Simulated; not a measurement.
Candidate structures and what became of them. H7Si4 (charge -1). Multiplicity 1 throughout.

The numbers are results of PBE0/def2-TZVPD, restricted as run, not measurements.

```csv
,start,first stationary point,final structure,point group,ΔE (kcal/mol)
A,[SiH2]=[Si]([SiH2-])[SiH3],minimum,same bonds,C1,30.4
B,[SiH-]1[SiH2][SiH2][SiH2]1,minimum,same bonds,Cs,0.0
C,[SiH3][Si-]1[SiH2][SiH2]1,minimum,same bonds,Cs,5.7
D,[H]/[Si-]=[SiH]\[SiH2][SiH3],minimum,same bonds,C1,24.0
E,[SiH2-][SiH]1[SiH2][SiH2]1,minimum,same bonds,C1,22.6
F,[SiH2]=[SiH][SiH2][SiH2-],minimum,same bonds,Cs,39.5
```

ΔE is the electronic energy of the final structure above the lowest one found. Bonds are judged by distance (1.2 times the sum of covalent radii, 1.32 for bridging hydrogen, 1.5 where pieces are held stiffly; atoms across a flat four-ring of two O, N, S or halogen bridges, and doubly bridged s-block atoms, are not joined). An optimiser finds the nearest stationary point, so a lower structure may exist. Each isomer stands in the conformation that its start led to.
